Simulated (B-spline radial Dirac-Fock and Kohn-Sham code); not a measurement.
# Core and valence levels of Fr⁴²⁺

System: the Fr⁴²⁺ ion in the configuration [Kr] 4d9; nuclear rms radius 5.6951 fm (A = 223).

These are calculated numbers from an atomic code on a B-spline grid; the model is ΔSCF Dirac-Fock with Breit, self-energy and vacuum polarisation, finite nucleus, configuration average. Correlation and solid-state effects are left out. Energies are counted from the vacuum level. Subshells whose hole state is unreliable or did not converge are left out.

All terms are in eV, carry their sign (relaxation lowers the binding energy) and add up to the binding energy; ⟨r⟩ is the mean radius of the orbital in the initial state.

```tsv
subshell	−ε (Koopmans)	relaxation	Breit	self-energy	vacuum polarisation	binding energy	⟨r⟩ (bohr)
1s	103691.9	-71.05	-396.62	-273.19	63.05	103014.1	0.015
2s	20648.0	-31.56	-48.78	-43.02	9.48	20534.1	0.061
2p1/2	19911.9	-36.88	-79.95	-2.66	0.88	19793.3	0.050
2p3/2	17000.2	-31.92	-45.06	-3.80	-0.30	16919.1	0.060
3s	6544.5	-9.68	-10.09	-10.24	2.23	6516.7	0.159
3p1/2	6215.6	-10.76	-16.55	-0.89	0.23	6187.6	0.149
3p3/2	5536.0	-9.06	-8.95	-1.02	-0.09	5516.9	0.166
3d3/2	5014.8	-11.39	-7.43	0.67	-0.10	4996.5	0.144
4s	2821.7	-1.70	-3.00	-3.12	0.68	2814.6	0.328
4p1/2	2672.4	-1.82	-4.82	-0.26	0.07	2665.6	0.325
4p3/2	2465.3	-1.50	-2.53	-0.31	-0.03	2460.9	0.350
4d	2204.0	-1.61	-1.56	0.13	-0.03	2200.9	0.348
```

For the deepest level, K (1s), the Breit terms make up -0.385 % of the binding energy, QED -0.204 % and orbital relaxation -0.069 %.

Going to the tabulated ground configuration of the next ion removes an electron from N4,5 (4d), computed at 2200.9 eV. NIST lists 2182 ± 4 eV as the ionisation energy of this species (theoretical), -18.93 eV from the computed value. Where a p, d or f shell is open in either ion the computed value averages over both j values and all terms, while the table refers to the lowest levels; that difference holds spin-orbit splitting (largest in heavy or highly charged ions), term energies where several electrons share open shells, and correlation, and it can reach 10 % or more.
